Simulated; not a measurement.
Someone proposes this structure and relaxes it. [SrH3]−, start shape: pyramidal, angles summing to 284°.

```xyz
4

Sr     0.0000     0.0000     0.8722
H      1.8611     0.0000    -0.2907
H     -0.9305     1.6117    -0.2907
H     -0.9305    -1.6117    -0.2907
```
Charge -1, spin multiplicity 1.

Describe the outcome of relaxing it with CCSD(T)/def2-TZVPD with def2 ECPs, restricted, no frozen orbitals as run.

After 7 energy evaluations the energy has fallen by 22.8 kcal/mol and the intended bonds are there, in a shape that is trigonal planar. The end point (D3h): minimum.

Final geometry:
Bonds (Å): Sr1–H2 2.334, Sr1–H3 2.334, Sr1–H4 2.334; angles (°): H2–Sr1–H3 120.0, H2–Sr1–H4 120.0, H3–Sr1–H4 120.0.

Frozen orbitals beyond the core potentials: 0. Bonds are judged by distance (1.2 times the sum of covalent radii, 1.32 for bridging hydrogen, 1.5 where pieces are held stiffly; atoms across a flat four-ring of two O, N, S or halogen bridges, and doubly bridged s-block atoms, are not joined).
